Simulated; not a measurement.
Consider the redistribution: `C[SiH](N)[SiH2]O` + `BCBO` → `B[SiH2][SiH](C)N` + `OBCO`.

Calculated with an electronic-structure code (gas phase, PBE0-D4/def2-TZVP geometries, no zero-point term in ΔE). CBS: MP2 limit from def2 TZ/QZ plus the TZ coupled-cluster correction, frozen cores. Functionals use def2-TZVPP. B3LYP here is the variant with VWN-RPA as its local correlation; programs differ in this. One conformer a species, not always the lowest.

`C[SiH](N)[SiH2]O`:

Z-matrix (Å, degrees):
```
C
Si 1 1.870
H 1 1.094 2 111.2
H 1 1.093 2 110.4 3 119.5
H 1 1.092 2 111.0 3 -120.7
N 2 1.748 1 106.9 3 62.3
Si 2 2.350 1 112.4 3 171.6
H 2 1.497 1 108.7 3 -61.2
H 6 1.010 2 118.1 1 -171.3
H 6 1.010 2 117.7 1 -36.9
O 7 1.658 2 102.8 1 -84.7
H 7 1.493 2 113.3 1 155.9
H 7 1.489 2 114.0 1 33.4
H 11 0.965 7 111.5 2 -12.7
```

`BCBO`:

Cartesian coordinates in Å:
```
B 0.960 1.143 0.055
C 0.256 -0.037 -0.649
B -1.013 -0.411 0.211
O -1.095 -1.545 0.944
H 1.980 0.985 0.662
H 0.465 2.234 0.046
H 0.900 -0.904 -0.822
H -0.175 0.321 -1.595
H -1.970 0.308 0.258
H -0.308 -2.095 0.890
```

`B[SiH2][SiH](C)N`:

```xyz
15

B    -0.052    2.071   -1.182
Si    0.404    1.597    0.684
Si    0.199   -0.776    0.680
C    -1.493   -1.258    0.054
N     1.410   -1.593   -0.242
H     0.766    2.004   -2.054
H    -1.182    2.295   -1.506
H    -0.524    2.151    1.712
H     1.807    1.911    1.082
H     0.394   -1.221    2.090
H    -2.276   -0.742    0.615
H    -1.611   -0.992   -1.000
H    -1.645   -2.336    0.153
H     2.335   -1.678    0.151
H     1.469   -1.435   -1.236
```

`OBCO`:

Z-matrix (Å, degrees):
```
C
B 1 1.561
O 1 1.413 2 115.9
H 1 1.102 2 108.3 3 123.7
H 1 1.102 2 108.3 3 -123.7
O 2 1.357 1 116.8 3 0.0
H 2 1.202 1 122.4 3 -180.0
H 3 0.961 1 107.7 2 -0.0
H 6 0.959 2 114.6 1 180.0
```

(1) Is it downhill or uphill in electronic energy at CCSD(T)/CBS, and by how much? (Best estimate.)

(2) What do these levels give: B3LYP-D4, PBE, PBE0, MP2/def2-TZVPP, SCS-MP2/def2-TZVPP, SCS-MP2/def2-QZVPP? (Best estimate.)

Largest T1 diagnostic among the species: 0.014.

## Answers

(1) The program gave: Uphill: ΔE = +2.14 eV.

(2) The program gave: B3LYP-D4 2.08, PBE 1.92, PBE0 2.00, MP2/def2-TZVPP 2.28, SCS-MP2/def2-TZVPP 2.23, SCS-MP2/def2-QZVPP 2.25 eV.

From PBE to PBE0 (25 % exact exchange), in def2-TZVPP and without D4, ΔE moves by +0.08 eV.

Wall-clock times of runs on species here (9 to 15 atoms): PBE0-D4/def2-TZVPP single point (4 runs), 1.6 to 3.2 s each; B3LYP-D4/def2-TZVPP single point (4 runs), 2.6 to 4.9 s each; MP2/def2-QZVPP single point (4 runs), 13 to 26 s each; PBE0-D4/def2-TZVP relaxation (4 runs), 22 to 49 s each; PBE0-D4/def2-TZVP vibrational analysis (3 runs), 75 s to 2.8 min each; CCSD(T)/def2-TZVPP single point (4 runs), 48 s to 6.7 min each. They ran on 2 to 4 threads of various AMD EPYC, Arm Neoverse and Intel Xeon processors. The hosts were shared, so the times are rough. The program was a development build.
